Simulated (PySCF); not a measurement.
Mg(NH2)(OSiH3) (H5MgNOSi), SMILES [SiH3][O][Mg][NH2]. Atoms are numbered in the order given.

```xyz
9

Mg    -0.5916     0.5861     0.9002
N     -1.5001     1.4884     2.2834
H     -1.6753     1.1368     3.2221
H     -1.9076     2.4195     2.2327
O      0.2779    -0.2765    -0.4231
Si     1.0686    -1.0595    -1.6264
H      0.1409    -1.9318    -2.4156
H      2.1575    -1.9357    -1.0869
H      1.7008    -0.0959    -2.5837
```
Charge 0, spin multiplicity 1.

Geometry optimised at B3LYP-D3(BJ)/def2-SVP. One conformer was computed; it need not be the lowest.

These are CAM-B3LYP/def2-TZVPD (PySCF) values and carry that method's errors.

ESP charges are fitted to the potential on shells at 1.4 to 2.0 van der Waals radii. Atomic charges (e):

```json
[
 {"atom": "Mg1", "ESP fit": "1.49", "meta-Löwdin": "1.54", "IAO": "1.65"},
 {"atom": "N2", "ESP fit": "-1.76", "meta-Löwdin": "-1.10", "IAO": "-1.28"},
 {"atom": "H3", "ESP fit": "0.50", "meta-Löwdin": "0.20", "IAO": "0.25"},
 {"atom": "H4", "ESP fit": "0.50", "meta-Löwdin": "0.20", "IAO": "0.25"},
 {"atom": "O5", "ESP fit": "-0.87", "meta-Löwdin": "-1.17", "IAO": "-1.22"},
 {"atom": "Si6", "ESP fit": "0.43", "meta-Löwdin": "0.77", "IAO": "0.91"},
 {"atom": "H7", "ESP fit": "-0.10", "meta-Löwdin": "-0.15", "IAO": "-0.18"},
 {"atom": "H8", "ESP fit": "-0.10", "meta-Löwdin": "-0.15", "IAO": "-0.18"},
 {"atom": "H9", "ESP fit": "-0.10", "meta-Löwdin": "-0.15", "IAO": "-0.18"}
]
```
